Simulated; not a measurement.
Gas-phase electronic energies from the program, PBE0-D4/def2-TZVP geometries. CBS: MP2 limit from def2 TZ/QZ plus the TZ coupled-cluster correction, frozen cores. This one scheme is used for every species. Functionals use def2-TZVPP. B3LYP here is the variant with VWN-RPA as its local correlation; programs differ in this. For Ge outer-core shells are correlated without core-valence functions, which leaves a few kJ/mol of doubt a bond. Scalar relativity is left out up to krypton.

Consider the hydrogenolysis of a C–O bond: `CC#C[O][GeH3]` + H₂ → `C#CC` + `[OH][GeH3]`.

(1) Is it downhill or uphill in electronic energy at CCSD(T)/CBS, and by how much? (An estimate is asked.)

(2) What do these levels give: PBE-D4, r2SCAN-D4, PBE0-D4, B3LYP-D4, B2PLYP, r2SCAN, B3LYP, HF/def2-TZVPP, MP2/def2-TZVPP, SCS-MP2/def2-QZVPP, HF/CBS(def2), CCSD/CBS(def2)? (Estimate.)

Largest T1 diagnostic among the species: 0.012.

Answers

(1) The program gave: Downhill: ΔE = -1.15 eV.

(2) The program gave: PBE-D4 -0.91, r2SCAN-D4 -0.99, PBE0-D4 -0.98, B3LYP-D4 -0.99, B2PLYP -1.09, r2SCAN -1.00, B3LYP -1.07, HF/def2-TZVPP -1.23, MP2/def2-TZVPP -1.09, SCS-MP2/def2-QZVPP -1.14, HF/CBS(def2) -1.24, CCSD/CBS(def2) -1.19 eV.

The D4 term adds +0.08 eV with B3LYP and +0.05 eV with PBE0; it sums over pairs of atoms, weighted by their polarisabilities, and B3LYP, whose exchange is more repulsive, gets the larger term. From PBE to PBE0 (25 % exact exchange), in def2-TZVPP and without D4, ΔE moves by −0.07 eV. In def2-TZVPP, CCSD(T) changes the Hartree–Fock value by +0.12 eV (the triples alone add +0.05 eV) and MP2 changes it by +0.14 eV.

Wall-clock times of runs on species here (2 to 11 atoms): PBE-D4/def2-TZVPP single point (4 runs), 0.1 to 2.6 s each on 2 to 4 threads; r2SCAN-D4/def2-TZVPP single point (4 runs), 0.2 to 5.5 s each on 2 to 4 threads; CCSD(T)/def2-TZVPP single point (4 runs), 0.1 s to 4.4 min each on 2 to 4 threads; MP2/def2-QZVPP single point, 28 s on 4 threads. They ran on Arm Neoverse V1 or Intel Xeon 6975P-C (where recorded). Some hosts were shared, and the program was a development build.
